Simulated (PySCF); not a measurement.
# Computed vibrations of [Hf(CO3)]2+

[Hf(CO3)]2+ (singlet). PySCF 2.14.0, RKS PBE0, Hf def2-SVP with ECP60, O def2-SVP, C def2-SVP; non-relativistic Hamiltonian with scalar-relativistic core potentials where named; density fitting; no spin-orbit coupling. Central differences of gradients.

```xyz
5

Hf   -0.0132    0.0000   -0.5980
O     0.6020    0.0000    1.4157
O    -1.6850    0.0000   -0.3974
C     0.6611    0.0000    2.6202
O     0.7351    0.0000    3.7430
```

Run from Python with OMP_NUM_THREADS=2. Where DIIS fails, smearing, a level shift and second-order steps follow.
It took 32 s on 2 threads of Intel(R) Xeon(R) 6975P-C (Granite Rapids), with other jobs on the host.

(1) What are the harmonic wavenumbers and infrared intensities?

(2) Is this a minimum?

On relaxing from the template, bonds within or between ligands changed, so the formula names the start rather than the bonding at the end.

Results:

(1) Modes are labelled in Cs; negative numbers are unstable modes, those under 60 cm⁻¹ near the noise; a finer grid moves soft modes by up to 10 cm⁻¹.
```json
{"cm⁻¹": "82", "km/mol": "8.8", "symmetry": "a'"}
{"cm⁻¹": "135", "km/mol": "5.9", "symmetry": "a''"}
{"cm⁻¹": "210", "km/mol": "13.4", "symmetry": "a'"}
{"cm⁻¹": "322", "km/mol": "35.0", "symmetry": "a'"}
{"cm⁻¹": "621", "km/mol": "49.6", "symmetry": "a'"}
{"cm⁻¹": "632", "km/mol": "56.1", "symmetry": "a''"}
{"cm⁻¹": "1071", "km/mol": "81.1", "symmetry": "a'"}
{"cm⁻¹": "1387", "km/mol": "254.7", "symmetry": "a'"}
{"cm⁻¹": "2554", "km/mol": "873.4", "symmetry": "a'"}
```

(2) Yes. Ideal gas at 298.15 K and 1 bar: S = 338.0 J/(mol K), Cp = 73.9 J/(mol K), H − H(0 K) = 17.0 kJ/mol (rigid rotor, harmonic modes, spin degeneracy alone).
